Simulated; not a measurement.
Coupled-cluster diagnostics for the cluster BiC₈⁺.

Geometry of the singlet (PBE-D4/def2-SVP):

```xyz
9

Bi    2.559    1.732    1.037
C    -0.888   -1.333    0.963
C     0.856    0.817   -0.056
C    -1.488   -1.244   -0.229
C    -1.196   -0.444   -1.208
C    -0.031    0.592   -1.124
C     0.929    0.197    1.210
C     0.055   -0.804    1.633
C    -0.795    0.486   -2.225
```

In the def2 sets Bi takes a core potential; there is no spin–orbit coupling. Correlated methods freeze 12 core orbitals; core or outer-core shells of Bi are correlated, in sets that lack core-valence functions. Another isomer (singlet) lies 1.33 eV lower at PBE0-D4/def2-TZVP; other spin states weren't run for this one.

Task: Estimate the CCSD(T) correlation energy, the shares of MP2 and (T), T1 and the reference's ⟨S²⟩ for: charge 1, singlet, own geometry in def2-SVP; and the rough time on 4 threads of Arm Neoverse V2 on a shared host.

Result: 
| state | basis | correlation (eV) | MP2 share (%) | (T) share (%) | T1 | ⟨S²⟩ (pure) | wall time | remarks |
| --- | --- | --- | --- | --- | --- | --- | --- | --- |
| charge 1, singlet, own geometry | def2-SVP | -33.429 | 94.1 | 7.4 | 0.032 | 0.00 (0.00) | 63 s | large T1, restricted SCF unstable |
Customary marks for T1 are 0.02 (closed shells), 0.045 (open shells) and about 0.05 (3d metals). T1 exceeds 0.02 in 1 of 1 rows and 0.045 in 0; the higher it lies, the less the single-reference result can be trusted.
